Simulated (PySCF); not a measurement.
**Peak assignment**

Cartesian coordinates in Å; atom numbers follow the order of the lines, from 1:
```xyz
19

C    -1.3318    2.1390   -1.0663
C    -1.0451    1.1197   -0.4751
C    -0.7002   -0.0718    0.2442
C    -1.4563   -1.1815    0.2729
C    -2.7704   -1.3320   -0.4044
F    -2.7810   -2.4744   -1.1717
O     0.4312   -0.0129    1.0085
C     1.6455    0.1841    0.4011
C     1.8575    0.0126   -0.9070
C     2.6657    0.5773    1.4118
H    -1.5823    3.0421   -1.5921
H    -1.0869   -2.0265    0.8607
H    -2.9876   -0.4625   -1.0456
H    -3.5796   -1.4212    0.3436
H     1.0645   -0.2997   -1.5880
H     2.8519    0.1855   -1.3179
H     2.7212   -0.1817    2.2080
H     3.6555    0.6859    0.9524
H     2.3817    1.5280    1.8898
```

- PBE0/pcSseg-1 with gauge-including orbitals
- geometry: PBE0-D3(BJ)/def2-SVP
- program: PySCF 2.14
- one conformer, rapidly exchanging positions averaged, no solvent model, relativity neglected

δ = σ(ref) − σ, references computed at the same level: ¹³C (σref 184.41), ¹H (σref 31.27) against TMS.

(1) Assign these signals to the numbered atoms. ¹³C{¹H} NMR (computed): δ 164.1, 141.0, 133.6, 94.3, 93.3, 80.7, 77.1, 22.4.

(2) Assign these signals to the numbered atoms. ¹H NMR (300 MHz, computed): δ 6.22 (m, 1H), 5.20 (m, 2H), 4.36 (m, 1H), 4.26 (m, 1H), 3.24 (s, 1H), 1.91 (s, 3H).

Answers

(1) 
| δ (ppm) | atoms | environment | reason |
| --- | --- | --- | --- |
| 164.1 | C8 | alkene carbon bearing oxygen | an sp2 carbon further deshielded by the attached heteroatom |
| 141.0 | C3 | alkene carbon bearing oxygen | – |
| 133.6 | C4 | β carbon of an enol-ether or enamine type C=C | – |
| 94.3 | C9 | β carbon of an enol-ether or enamine type C=C | the O or N lone pair pushes π density onto this β carbon and shields it |
| 93.3 | C1 | terminal alkyne carbon | sp carbons lie upfield of alkene carbons because the cylindrical π system leaves one tensor component strongly shielded |
| 80.7 | C5 | allylic sp3 CH2 bonded to F | pulled downfield by the heteroatom |
| 77.1 | C2 | alkyne carbon | the triple bond shields along its axis, which puts it between sp3 and sp2 carbons |
| 22.4 | C10 | allylic methyl carbon | a saturated carbon with 1 carbon neighbour and no heteroatom attached |

C9 and C1 lie closer than the usual error of such a calculation, so a measured spectrum could show them in the other order.

(2) 
| δ (ppm) | atoms | environment | reason |
| --- | --- | --- | --- |
| 6.22 | H12 | hydrogen on a β carbon of an enol-ether or enamine type C=C | olefinic region |
| 5.20 | H13/H14 | hydrogen on an allylic sp3 CH2 bonded to F | its carbon carries F, which withdraws density |
| 4.36 | H16 | hydrogen on a β carbon of an enol-ether or enamine type C=C | lone-pair donation from O or N shields it, upfield of ordinary alkene protons |
| 4.26 | H15 | hydrogen on a β carbon of an enol-ether or enamine type C=C | – |
| 3.24 | H11 | hydrogen on a terminal alkyne carbon | it lies on the axis of the triple bond, in its shielding cone |
| 1.91 | H17/H18/H19 | hydrogen on an allylic methyl carbon | allylic position |

H16 and H15 lie closer than the usual error of such a calculation, so a measured spectrum could show them in the other order.

Splittings by ¹⁹F in the carbon and heteronuclear signals aren't shown, as no couplings were computed. Shifts are as computed. Against solution values, carbons near 30 ppm lie about +2 ppm off and those near 130 ppm about +5 ppm. Of 1309 compounds with measured shifts, 239 miss one by over three times the rms of a fit or turn the order of signals round; such compounds aren't used in these exercises. No couplings were computed; multiplicities are counted from neighbouring protons, with m where these are inequivalent, close in shift, in a saturated or five-membered ring or joined by F or P, and br s for small geminal =CH2 splittings.

Run time: the PBE0/pcSseg-1 NMR shielding run behind this (19 atoms in its input) needed 76 s of wall time on one thread of Arm Neoverse N1, with a peak memory of 1 GiB. The host was shared with other jobs, which can slow a run.
